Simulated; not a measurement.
## Abstraction of F: C3H4AlF + CH2F → C3H4Al + CH2F2

Species: C3H4AlF `C#[C][Al]([CH3])[F]`, singlet; CH2F `[CH2]F`, doublet; C3H4Al `C#[C][Al][CH3]`, doublet; CH2F2 (difluoromethane) `FCF`, singlet. A radical takes F: the energy is the difference in strength between the Al–F bond broken and the C–F bond made.

Shapes, held fixed at every level: PBE0-D4/def2-TZVP. Programs: an electronic-structure code. Electronic energies: no zero-point or thermal term.

```
               level                    kind  ΔE (kJ/mol)  less CCSD(T)/CBS estimate core time (sum over the molecules)
   PBE-D4/def2-TZVPP                     GGA       +138.3                      -28.4                               20 s
 BHLYP-D4/def2-TZVPP           global hybrid       +168.5                       +1.8                               26 s
  wB97M-V/def2-TZVPP  range-separated hybrid       +164.9                       -1.8                               74 s
  wB97X-V/def2-TZVPP  range-separated hybrid       +159.3                       -7.4                               53 s
      MP2/def2-TZVPP     perturbation theory       +160.3                       -6.4                                  –
  CCSD(T)/def2-TZVPP   coupled cluster or CI       +160.4                       -6.3                            2.2 min
CCSD(T)/CBS estimate   coupled cluster or CI       +166.7                        0.0                            5.2 min
```

The highest level, CCSD(T)/CBS estimate, gives ΔE = +166.7 kJ/mol; the levels span +138.3 to +168.5. The column of differences is taken from that level and isn't an error. No measured value is set beside it here. Open shells run unrestricted unless RO is named. The CBS estimate extrapolates MP2 from def2-TZVPP and def2-QZVPP and adds CCSD(T) − MP2 in the triple-zeta set, cores frozen. Core time is wall time times threads, on shared x86 and Arm servers, and rough.

Time and hardware: 23 of the runs behind this (inputs of 4 to 9 atoms) took 0.5 s to 3.5 min of wall time each (median 3.1 s), on 2 threads (processor not recorded), plus one NVIDIA H100 GPU for one of the runs. For example: PBE-D4/def2-TZVPP single point (4 runs, 4 to 9 atoms), 0.5 to 5.5 s each on 2 threads; PBE0-D4/def2-TZVP vibrational analysis (3 runs, 4 to 8 atoms), 7 s to 3.5 min each on 2 threads. This isn't a like-for-like benchmark. Some GPUs were shared with other jobs. The program was a development build.
